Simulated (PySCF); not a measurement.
dichloromethane (CH₂Cl₂), singlet, at a GFN2-xTB geometry.

The PySCF input:
```python
from pyscf import gto, scf, mcscf, mrpt
import numpy

mol = gto.M(
    atom='''
C    -0.012779    0.005755    0.780914
Cl    0.025913    1.460084   -0.229918
Cl   -0.018729   -1.463320   -0.209102
H    -0.925685    0.023919    1.374053
H     0.880226   -0.003446    1.403808
''',
    basis='6-31g',
    charge=0,
    spin=0,
    verbose=4,
)

mf = scf.RHF(mol)
mf.kernel()
mc = mcscf.CASSCF(mf, 5, 4)
mc.fix_spin_(ss=0.0)
mc.kernel()
occ = numpy.linalg.eigvalsh(mc.fcisolver.make_rdm1(mc.ci, mc.ncas, mc.nelecas))[::-1]
ss = mc.fcisolver.spin_square(mc.ci, mc.ncas, mc.nelecas)[0]
print('natural occupations', occ.round(4), ' <S^2>', round(ss, 4))
e2 = mrpt.NEVPT(mc).kernel()
print('E(NEVPT2) = %.10f' % (mc.e_tot + e2))
```

Task: Give the number of basis functions at the level PySCF with CASSCF(4,5)+NEVPT2/6-31G.

Result: 39

Task: What SCF-reference Mulliken (on the basis functions themselves) charges in atom order does CASSCF(4,5)+NEVPT2/6-31G give?

Result: C1 -0.64, Cl2 0.05, Cl3 0.05, H4 0.27, H5 0.27

Task: What natural occupations of the active orbitals does CASSCF(4,5)+NEVPT2/6-31G give?

Result: 1.98, 1.97, 0.03, 0.02, 0.00. The active orbitals settled on one C–H bond (to H5) and one C–Cl bond (to Cl3), so this solution breaks the molecule's symmetry.

Task: Give the SCF-reference HOMO energy at the level CASSCF(4,5)+NEVPT2/6-31G.

Result: -12.28 eV

Task: What nuclear repulsion energy does CASSCF(4,5)+NEVPT2/6-31G give?

Result: 134.6546 Eh
